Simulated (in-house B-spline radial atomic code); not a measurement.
Inner levels of roentgenium as electrons are removed. A shift is the extra binding of the orbital against the neutral atom ([Rn] 5f14 6d10 7s1). Computed with an all-electron radial atomic-structure program (B-spline basis): non-relativistic Hartree-Fock, average of the configuration, point nuclei.

For ions that NIST doesn't list, the configuration is carried over from the isoelectronic series.

This level leaves out relativity, spin-orbit splitting included, which matters for heavy ions.

```tsv
ion	configuration	shift of 1s (eV)	shift of 3p (eV)	shift of 4s (eV)	radius of 1s (bohr)	radius of 3p (bohr)	radius of 4s (bohr)	Σ<r²> (bohr²)	change of density at nucleus (bohr⁻³)
Rg	[Rn] 5f14 6d10 7s1	0	0	0	0.013606	0.13106	0.28585	87.098	-
Rg+	[Rn] 5f14 6d9 7s1	11.321	11.336	11.333	0.013606	0.13106	0.28585	74.369	11.993
Rg2+	[Rn] 5f14 6d7 7s2	28.809	28.83	28.803	0.013606	0.13106	0.28584	71.246	62.576
Rg3+	[Rn] 5f14 6d6 7s2	43.027	43.012	42.945	0.013606	0.13106	0.28583	64.604	82.343
Rg4+	[Rn] 5f14 6d5 7s2	58.248	58.172	58.045	0.013606	0.13106	0.28583	59.14	102.7
Rg5+	[Rn] 5f14 6d5 7s1	69.238	69.093	68.915	0.013606	0.13106	0.28583	51.058	65.623
Rg6+	[Rn] 5f14 6d5	80.838	80.609	80.367	0.013606	0.13106	0.28583	43.827	21.606
Rg7+	[Rn] 5f14 6d4	98.311	97.952	97.601	0.013606	0.13106	0.28582	40.594	31.54
Rg8+	[Rn] 5f14 6d3	?	?	?	?	?	?	?	?
Rg9+	[Rn] 5f14 6d2	135.51	134.79	134.14	0.013606	0.13106	0.2858	34.859	54.083
Rg10+	[Rn] 5f14 6d1	?	?	?	?	?	?	?	?
Rg11+	[Rn] 5f14	175.51	174.29	173.25	0.013606	0.13105	0.28578	29.871	79.938
Rg12+	[Rn] 5f13	207.82	207.51	205.65	0.013606	0.13105	0.28572	28.626	117.68
Rg13+	[Rn] 5f12	241.15	241.75	238.97	0.013606	0.13105	0.28566	27.458	156.7
Rg14+	[Rn] 5f11	?	?	?	?	?	?	?	?
Rg15+	[Rn] 5f10	310.75	313.22	308.25	0.013606	0.13104	0.28551	25.317	238.63
Rg16+	[Rn] 5f9	347	350.41	344.17	0.013606	0.13103	0.28543	24.331	281.51
Rg17+	[Rn] 5f8	384.19	388.54	380.91	0.013606	0.13103	0.28534	23.393	325.67
```

**Question.** Fill in the row of Rg8+.

**Answer.** shift of 1s (eV): 116.55; shift of 3p (eV): 116.02; shift of 4s (eV): 115.54; radius of 1s (bohr): 0.013606; radius of 3p (bohr): 0.13106; radius of 4s (bohr): 0.28582; Σ<r²> (bohr²): 37.618; change of density at nucleus (bohr⁻³): 42.385.

**Question.** Fill in the row of Rg10+.

**Answer.** shift of 1s (eV): 155.17; shift of 3p (eV): 154.22; shift of 4s (eV): 153.39; radius of 1s (bohr): 0.013606; radius of 3p (bohr): 0.13106; radius of 4s (bohr): 0.28579; Σ<r²> (bohr²): 32.285; change of density at nucleus (bohr⁻³): 66.602.

**Question.** Fill in the row of Rg14+.

**Answer.** shift of 1s (eV): 275.46; shift of 3p (eV): 277; shift of 4s (eV): 273.18; radius of 1s (bohr): 0.013606; radius of 3p (bohr): 0.13104; radius of 4s (bohr): 0.28559; Σ<r²> (bohr²): 26.357; change of density at nucleus (bohr⁻³): 197.02.

Time and hardware: 18 timed runs behind this took 0.09 to 0.18 s of wall time each (median 0.13 s), on one thread (processor not recorded).
